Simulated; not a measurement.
Isomers of C2H8OSi2, relaxed with PBE0-D4/def2-TZVP; electronic energies, one conformer each and not always the lowest. Functionals use def2-TZVPP; CBS adds triple-zeta CCSD(T) − MP2 to the MP2 limit of def2-TZVPP and def2-QZVPP.

Order them by energy at frozen-core CCSD(T)/CBS, lowest first. (Best estimate.)
A. `O[Si@H]1C[C@@H]1[SiH3]`
B. `[SiH3]C[SiH]1CO1`
C. `COC1[SiH2][SiH2]1`
D. `O[Si]1([SiH3])CC1`
E. `OC1C[SiH2][SiH2]1`
F. `C1C[SiH2][SiH2]O1`

F (0.0 kcal/mol), A (7.9 kcal/mol), D (10.5 kcal/mol), B (21.2 kcal/mol), E (38.3 kcal/mol), C (67.9 kcal/mol).

How do r2SCAN-D4, B2PLYP, B3LYP-D4, MP2/CBS(def2) place them (kcal/mol, against `C1C[SiH2][SiH2]O1`)? (Estimate.)

Computed: 
```csv
isomer,r2SCAN-D4,B2PLYP,B3LYP-D4,MP2/CBS(def2)
`COC1[SiH2][SiH2]1`,65.1,66.8,65.8,69.6
`OC1C[SiH2][SiH2]1`,38.0,39.3,39.2,38.6
`O[Si@H]1C[C@@H]1[SiH3]`,8.5,8.1,9.8,4.8
`O[Si]1([SiH3])CC1`,9.4,10.1,11.0,9.0
`[SiH3]C[SiH]1CO1`,20.3,20.1,21.4,19.7
```

B3LYP here is the variant with VWN-RPA as its local correlation; programs differ in this.

Wall times of runs on species here (13 atoms): PBE0-D4/def2-TZVPP single point (6 runs), 3.1 to 6 s each; PBE0-D4/def2-TZVP vibrational analysis (3 runs), 3 to 5.2 min each. They ran on 4 threads of various Arm Neoverse and Intel Xeon processors (where recorded). Some hosts were shared, and the program was a development build.
